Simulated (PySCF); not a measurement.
# Vibration and rotation of AtF⁻

r²SCAN constants of AtF⁻, ²Σ⁺ (doublet), unpaired electrons σ ↑ (PySCF, scalar-relativistic core potentials, basis sets At aug-cc-pVDZ-PP with ECP60, F aug-cc-pVDZ; masses 209.9871 and 18.9984 u):

| Property | Result |
| --- | --- |
| ωe | 260.5 cm⁻¹ |
| ωexe | 2.25 cm⁻¹ |
| Be | 0.16092 cm⁻¹ |
| αe | 0.00165 cm⁻¹ |
| D (centrifugal) | 2.46e-07 cm⁻¹ |
| De to At + F⁻ | 2.00 eV |

**Question.** Give the vibrational terms G(v) and spacings up to v = 6.

**Answer.** G(v) = ωe(v+½) − ωexe(v+½)².

| v | G(v) (cm⁻¹) | G(v) − G(v−1) | Bv (cm⁻¹) |
| --- | --- | --- | --- |
| 0 | 129.7 |  | 0.1601 |
| 1 | 385.7 | 256.0 | 0.1584 |
| 2 | 637.2 | 251.5 | 0.1568 |
| 3 | 884.2 | 247.0 | 0.1551 |
| 4 | 1126.7 | 242.5 | 0.1535 |
| 5 | 1364.7 | 238.0 | 0.1518 |
| 6 | 1598.2 | 233.5 | 0.1502 |

**Question.** How well does the Morse estimate ωe²/(4ωexe) reproduce De, and what is D0?

**Answer.** It gives 0.93 eV, 47 % of the computed De. D0 = De − G(0) = 2.00 − 0.02 = 1.98 eV.

These are scalar-relativistic numbers at best; spin–orbit coupling would shift them, the dissociation energy most. For an ion De counts to the pair picked by the measured ionisation energies or electron affinities, which need not be the lowest pair at this level. The state is the lowest determinant that a PBE0 search found; another state may lie lower at other levels.
